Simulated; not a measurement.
CH2Cl, charge -1, singlet, geometry from GFN2-xTB of the parent state (a state made from the parent by changing its charge) (a gas-phase anion, which may not be bound at this level).

Input for the program:
Input:
```yaml
crystal:
  periodic: [false, false, false]
  atoms:
    - {symbol: C, position_ang: [-1.09862696, 0.00303740, -0.02301348]}
    - {symbol: Cl, position_ang: [0.57686873, -0.00159488, 0.01208396]}
    - {symbol: H, position_ang: [-1.60478493, 0.94530203, -0.03926969]}
    - {symbol: H, position_ang: [-1.61022182, -0.93641342, -0.02807665]}
basis:
  gaussian:
    orbitals: def2-SV_P_.json
total_charge: -1
magnetization: {spin_polarized: false}
correlation: {method: mp2}
```
The basis file holds def2-SV(P) in the JSON format of the Basis Set Exchange.

**Question.** What does this run give for the total energy, number of basis functions, MP2 correlation energy?

**Answer.** 
| Property | Result |
|---|---|
| total energy | -498.4828 Eh |
| number of basis functions | 36 |
| MP2 correlation energy | -0.2660 Eh |

A gas-phase anion may not be bound at this level; its values then depend on the basis.
